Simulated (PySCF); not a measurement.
Correlation energy of Lr⁺ (lawrencium, charge +1)

[Rn] 5f13 6d1 7s2, one real determinant (an excited configuration). All numbers are calculated (PySCF 2.14, scalar relativity by spin-free X2C-1e, in cc-pVDZ-X2C). Frozen: [Xe] 4f14 5d10; 24 electrons correlated.

| level | correlation energy (mhartree) |
| --- | --- |
| CCSD | -827.65 |
| (T) | -20.22 |
| CCSD(T) | -847.87 |

Diagnostics: T1 = 0.0094, D1 = 0.0456, largest double amplitude 0.095.

The real determinant used has ⟨L²⟩ near 18 against 30 for a pure H term, so it mixes terms. Spin-orbit coupling, absent here, splits the open shell strongly.

Cost of the coupled-cluster step: roughly 40 core-seconds, for 24 correlated electrons.

The reference is one real determinant that mixes LS terms of this configuration.
